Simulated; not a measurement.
Reaction (formal exchange of groups at the Se–C bond): `C=CC(=[Se])[SeH]` + `CBCl` → `CB(Cl)[SeH]` + `C=CC=[Se]`

Isolated molecules relaxed with PBE0-D4/def2-TZVP; ΔE leaves out vibrations. CCSD(T)/CBS is the MP2 limit (def2-TZVPP, def2-QZVPP) plus CCSD(T) − MP2 in def2-TZVPP, frozen cores. DFT in def2-TZVPP. For Se outer-core shells are correlated without core-valence functions, which leaves a few kJ/mol of doubt a bond. Scalar relativity is left out up to krypton. One conformer a species, not always the lowest.

| level | ΔE (kcal/mol) |
| --- | --- |
| CAM-B3LYP-D4 | -21.0 |
| PBE-QIDH | -21.4 |

Task: What does CCSD(T)/CBS give? (An estimate is asked.)

Result: Computed: -22.0 kcal/mol. The listed levels differ from it by 1.0, 0.6 kcal/mol.

Largest T1 diagnostic among the species: 0.018.

In def2-TZVPP, CCSD(T) changes the Hartree–Fock value by +1.4 kcal/mol (the triples alone add +0.6 kcal/mol) and MP2 changes it by +3.0 kcal/mol. From BLYP to BHLYP (50 % exact exchange), in def2-TZVPP and without D4, ΔE moves by −2.7 kcal/mol.

CCSD(T)/CBS has its own doubt, a few kJ/mol and more with outer-core shells, so smaller differences from it don't rank the levels.

Wall times of runs on species here (7 to 9 atoms): PBE0-D4/def2-TZVPP single point (4 runs), 1.9 to 4.6 s each; PBE0-D4/def2-TZVP vibrational analysis (4 runs), 52 s to 3.8 min each. They ran on 2 to 4 threads of various Arm Neoverse and Intel Xeon processors (where recorded). Some hosts were shared, so the times are rough. The program was a development build.
